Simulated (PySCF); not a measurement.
InH2(OEt), C2H7InO.
Bonds: In1–O4, O4–C5, C5–C6. Hydrogens: H2, H3 on In1; H7, H8 on C5; H9, H10, H11 on C6.

Computed with PBE0-D3(BJ)/def2-SVP geometry optimisation, gas phase, def2 core potentials past Kr in PySCF.

Problem. How far are the bound atoms from In1?

Solution. 3 atoms: H2 1.715 Å, H3 1.720 Å, O4 2.005 Å. The nearest atom not counted as bound is C5, at 3.11 Å.

Problem. List the angles at In1.

Solution. 
```
    angle  degrees  distance of the outer atoms (Å)
H2–In1–H3    133.3                             3.15
H3–In1–O4    119.1                             3.21
H2–In1–O4    107.5                             3.00
```

Problem. What is the shape at In1?

Solution. Planar: angles 133.3°, 119.1° and 107.5°, sum 360.0°, 0.00 Å off the plane of its three neighbours.

Problem. What are the other bond lengths?

Solution. O4–C5 1.389 Å; C5–C6 1.517 Å; C5–H7, C5–H8 1.110 Å; C6–H9, C6–H10, C6–H11 1.102 Å.

Problem. Give some angles away from the centre.

Solution. In1–O4–C5 131.9°, O4–C5–C6 115.8°.

Problem. What are the rotational constants (commonest isotopes, rigid rotor)?

Solution. A = 11296, B = 1907, C = 1666 MHz: a near-prolate asymmetric top.

Point group: Cs (every atom within 0.08 Å of its image). Charge 0, singlet. Not checked by PBE0-D3(BJ)/def2-SVP frequencies.

One conformer stands for the species.

Cost: the PBE0-D3(BJ)/def2-SVP geometry optimisation behind this (11 atoms in its input) took 16 s of wall time on one thread of AMD EPYC 9B45, with a peak memory of 0.4 GiB. The host was shared with other jobs, which can slow a run.
